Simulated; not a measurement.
The multiplicity was assumed; other spin states weren't computed. def2 core potentials replace the inner electrons of Zr.

Level of theory: r2SCAN-D4/def2-SVP. No frequencies were computed at this level.

Input:
```yaml
crystal:
  periodic: [false, false, false]
  atoms:
    - { symbol: Zr, position_ang: [-0.001238, 0.000485, 1.226491] }
    - { symbol: C, position_ang: [1.867104, 0.001122, -0.245349] }
    - { symbol: C, position_ang: [1.319418, 1.320786, -0.24838] }
    - { symbol: C, position_ang: [-0.000845, 1.866631, -0.250292] }
    - { symbol: C, position_ang: [-1.320587, 1.319094, -0.249526] }
    - { symbol: C, position_ang: [-1.866594, -0.001343, -0.2493] }
    - { symbol: C, position_ang: [-1.318837, -1.321017, -0.249587] }
    - { symbol: C, position_ang: [0.00146, -1.866904, -0.248888] }
    - { symbol: C, position_ang: [1.321097, -1.319365, -0.24575] }
    - { symbol: H, position_ang: [2.958207, 0.001748, -0.268909] }
    - { symbol: H, position_ang: [2.090372, 2.092753, -0.274363] }
    - { symbol: H, position_ang: [-0.00147, 2.957593, -0.277592] }
    - { symbol: H, position_ang: [-2.092547, 2.090106, -0.275846] }
    - { symbol: H, position_ang: [-2.957618, -0.002041, -0.275213] }
    - { symbol: H, position_ang: [-2.089797, -2.092969, -0.276507] }
    - { symbol: H, position_ang: [0.002175, -2.95789, -0.2753] }
    - { symbol: H, position_ang: [2.093139, -2.090303, -0.269827] }
    - { symbol: O, position_ang: [-0.003539, 0.001514, 2.954137] }
basis:
  gaussian: { orbitals: def2-svp }
hamiltonian:
  xc: r2scan
  dispersion: d4
relax:
  max_steps: 150
```

Output:

```
Functional definition: r2SCAN
2149 factors; their error is unknown
mean field evaluation 1: about -11723.4489 eV, gradient 9.1e1 eV
mean field evaluation 2: about -11590.6618 eV, gradient 2.4e2 eV
mean field evaluation 4: about -11742.5492 eV, gradient 1.5e1 eV
mean field evaluation 8: about -11742.9820 eV, gradient 8.3e-1 eV
mean field evaluation 16: about -11742.8725 eV, gradient 3.0e-3 eV
mean field -11742.87253828 eV, -431.5426061769 hartree, gradient 4.4e-5 eV, S^2 0.000000; 0 other end points of the search recorded, 0 dependent functions left out
reference -11742.87256215 eV, -431.5426070542 hartree; 38, 38 occupied and 159, 159 virtual orbitals, 2149 factors
relax step   1: F+E_penalty+E_count = -11743.01880003 eV  Δ(F+E_penalty+E_count) = +0.000e0 eV  max|allowed force component| = 1.547e0 eV/Å  Δτ_max = 0.0000 Å  (34 SCF iters, accepted)
these checks for a lower state are left out or cut short: starts, cluster_reference, orbital_swaps, neighbouring_geometries, increment
2149 factors; their error is unknown
mean field -11742.99470747 eV, -431.5470958117 hartree, gradient 8.1e-6 eV, S^2 0.000000; 0 other end points of the search recorded, 0 dependent functions left out
reference -11742.99473125 eV, -431.5470966857 hartree; 38, 38 occupied and 159, 159 virtual orbitals, 2149 factors
relax step   2: F+E_penalty+E_count = -11743.14064534 eV  Δ(F+E_penalty+E_count) = -1.218e-1 eV  max|allowed force component| = 8.817e-1 eV/Å  Δτ_max = 0.1358 Å  (38 SCF iters, accepted)
these checks for a lower state are left out or cut short: starts, cluster_reference, orbital_swaps, neighbouring_geometries, increment
2149 factors; their error is unknown
mean field evaluation 32: about -11743.2503 eV, gradient 1.6e-1 eV
mean field -11743.14286517 eV, -431.5525405070 hartree, gradient 1.4e-5 eV, S^2 0.000000; 0 other end points of the search recorded, 0 dependent functions left out
reference -11743.14288877 eV, -431.5525413742 hartree; 38, 38 occupied and 159, 159 virtual orbitals, 2149 factors
relax step   3: F+E_penalty+E_count = -11743.28867947 eV  Δ(F+E_penalty+E_count) = -1.480e-1 eV  max|allowed force component| = 1.485e0 eV/Å  Δτ_max = 0.0986 Å  (31 SCF iters, accepted)
these checks for a lower state are left out or cut short: starts, cluster_reference, orbital_swaps, neighbouring_geometries, increment
2149 factors; their error is unknown
mean field -11743.18118058 eV, -431.5539485721 hartree, gradient 8.7e-6 eV, S^2 0.000000; 0 other end points of the search recorded, 0 dependent functions left out
reference -11743.18120443 eV, -431.5539494488 hartree; 38, 38 occupied and 159, 159 virtual orbitals, 2149 factors
relax step   4: F+E_penalty+E_count = -11743.32670230 eV  Δ(F+E_penalty+E_count) = -3.802e-2 eV  max|allowed force component| = 1.650e0 eV/Å  Δτ_max = 0.0837 Å  (35 SCF iters, accepted)
these checks for a lower state are left out or cut short: starts, cluster_reference, orbital_swaps, neighbouring_geometries, increment
2149 factors; their error is unknown
mean field -11743.20906221 eV, -431.5549732034 hartree, gradient 2.6e-5 eV, S^2 0.000000; 0 other end points of the search recorded, 0 dependent functions left out
reference -11743.20908595 eV, -431.5549740756 hartree; 38, 38 occupied and 159, 159 virtual orbitals, 2149 factors
relax step   5: F+E_penalty+E_count = -11743.35491394 eV  Δ(F+E_penalty+E_count) = -2.821e-2 eV  max|allowed force component| = 6.428e-2 eV/Å  Δτ_max = 0.0212 Å  (33 SCF iters, accepted)
these checks for a lower state are left out or cut short: starts, cluster_reference, orbital_swaps, neighbouring_geometries, increment
2149 factors; their error is unknown
mean field -11743.20920377 eV, -431.5549784056 hartree, gradient 7.9e-6 eV, S^2 0.000000; 0 other end points of the search recorded, 0 dependent functions left out
reference -11743.20922752 eV, -431.5549792782 hartree; 38, 38 occupied and 159, 159 virtual orbitals, 2149 factors
relax step   6: F+E_penalty+E_count = -11743.35497438 eV  Δ(F+E_penalty+E_count) = -6.045e-5 eV  max|allowed force component| = 2.384e-2 eV/Å  Δτ_max = 0.0026 Å  (36 SCF iters, accepted)
these checks for a lower state are left out or cut short: starts, cluster_reference, orbital_swaps, neighbouring_geometries, increment
2149 factors; their error is unknown
mean field evaluation 64: about -11743.2092 eV, gradient 8.0e-6 eV
mean field -11743.20924017 eV, -431.5549797430 hartree, gradient 7.9e-6 eV, S^2 0.000000; 0 other end points of the search recorded, 0 dependent functions left out
reference -11743.20926391 eV, -431.5549806155 hartree; 38, 38 occupied and 159, 159 virtual orbitals, 2149 factors
relax step   7: F+E_penalty+E_count = -11743.35504625 eV  Δ(F+E_penalty+E_count) = -7.186e-5 eV  max|allowed force component| = 2.027e-3 eV/Å  Δτ_max = 0.0011 Å  (36 SCF iters, accepted)
2149 factors; their error is unknown
mean field -11743.20924017 eV, -431.5549797430 hartree, gradient 7.9e-6 eV, S^2 0.000000; 1 other end points of the search recorded, 0 dependent functions left out
reference -11743.20926391 eV, -431.5549806155 hartree; 38, 38 occupied and 159, 159 virtual orbitals, 2149 factors
Total energy: -11743.35506999 eV, -431.5603388902 hartree
Atom 0 at    -0.001372     0.000459     1.263770 Å, force     0.001032     0.002027     0.000089 eV/Å
Atom 1 at     1.856536     0.001029    -0.327350 Å, force    -0.000266    -0.000037    -0.000206 eV/Å
Atom 2 at     1.312026     1.313211    -0.328493 Å, force    -0.000213    -0.000211    -0.000204 eV/Å
Atom 3 at    -0.000854     1.856035    -0.330107 Å, force    -0.000014    -0.000271    -0.000183 eV/Å
Atom 4 at    -1.313043     1.311541    -0.331247 Å, force     0.000106    -0.000124    -0.000187 eV/Å
Atom 5 at    -1.855871    -0.001338    -0.331271 Å, force    -0.000041    -0.000028    -0.000098 eV/Å
Atom 6 at    -1.311361    -1.313520    -0.330181 Å, force    -0.000188    -0.000201     0.000041 eV/Å
Atom 7 at     0.001519    -1.856344    -0.328574 Å, force    -0.000023    -0.000268     0.000067 eV/Å
Atom 8 at     1.313708    -1.311850    -0.327391 Å, force    -0.000004    -0.000006    -0.000087 eV/Å
Atom 9 at     2.943769     0.001780    -0.203486 Å, force     0.000174    -0.000006     0.000176 eV/Å
Atom 10 at     2.080287     2.082648    -0.205333 Å, force     0.000086     0.000060     0.000268 eV/Å
Atom 11 at    -0.001671     2.943456    -0.207892 Å, force    -0.000013     0.000093     0.000262 eV/Å
Atom 12 at    -2.082540     2.079991    -0.209665 Å, force    -0.000115     0.000095     0.000156 eV/Å
Atom 13 at    -2.943359    -0.001985    -0.209661 Å, force    -0.000202    -0.000001     0.000017 eV/Å
Atom 14 at    -2.079874    -2.082846    -0.207912 Å, force    -0.000145    -0.000135    -0.000078 eV/Å
Atom 15 at     0.002079    -2.943653    -0.205365 Å, force     0.000005    -0.000196    -0.000073 eV/Å
Atom 16 at     2.082945    -2.080193    -0.203515 Å, force     0.000147    -0.000147     0.000035 eV/Å
Atom 17 at    -0.003025     0.001582     3.023673 Å, force    -0.000326    -0.000644     0.000004 eV/Å
Dipole moment:     0.000525    -0.000430    -0.589538 e Å
```

Cost: around 2.1 core-minutes (rough).
